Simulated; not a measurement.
Reaction (formal exchange of groups at a C–O bond): `N[SiH](F)OCF` + `FC(F)C(F)(F)F` → `FCC(F)(F)C(F)(F)F` + `N[SiH](O)F`

Gas-phase electronic energies from the program, PBE0-D4/def2-TZVP geometries. CCSD(T)/CBS adds triple-zeta CCSD(T) − MP2 to the extrapolated MP2 energy (def2 sets, frozen cores). This one scheme is used for every species. Functionals use def2-TZVPP. B3LYP here is the variant with VWN-RPA as its local correlation; programs differ in this. One conformer a species, not always the lowest.

**Question.** Is it downhill or uphill in electronic energy at CCSD(T)/CBS, and by how much? (An estimate is asked.)

**Answer.** The program gave: Downhill: ΔE = -0.27 eV.

**Question.** What do these levels give: PBE-D4, r2SCAN-D4, ωB97X-V, B2PLYP, PBE0, B3LYP, HF/def2-TZVPP, MP2/def2-TZVPP, CCSD(T)/def2-TZVPP, MP2/def2-QZVPP, SCS-MP2/def2-QZVPP, CCSD/CBS(def2)? (Best estimate.)

**Answer.** The calculation gave: PBE-D4 -0.20, r2SCAN-D4 -0.25, ωB97X-V -0.22, B2PLYP -0.19, PBE0 -0.21, B3LYP -0.15, HF/def2-TZVPP -0.09, MP2/def2-TZVPP -0.26, CCSD(T)/def2-TZVPP -0.24, MP2/def2-QZVPP -0.27, SCS-MP2/def2-QZVPP -0.23, CCSD/CBS(def2) -0.26 eV.

Largest T1 diagnostic among the species: 0.012.

In def2-TZVPP, CCSD(T) changes the Hartree–Fock value by −0.15 eV (the triples alone add −0.01 eV) and MP2 changes it by −0.17 eV.

Wall-clock times of runs on species here: CCSD(T)/def2-TZVPP single point (4 runs), 3.2 s to 5.3 min each. They ran on 2 to 4 threads of various AMD EPYC and Arm Neoverse processors, plus one NVIDIA H100 GPU for 2 of the runs. Shared hosts and GPUs; development build.
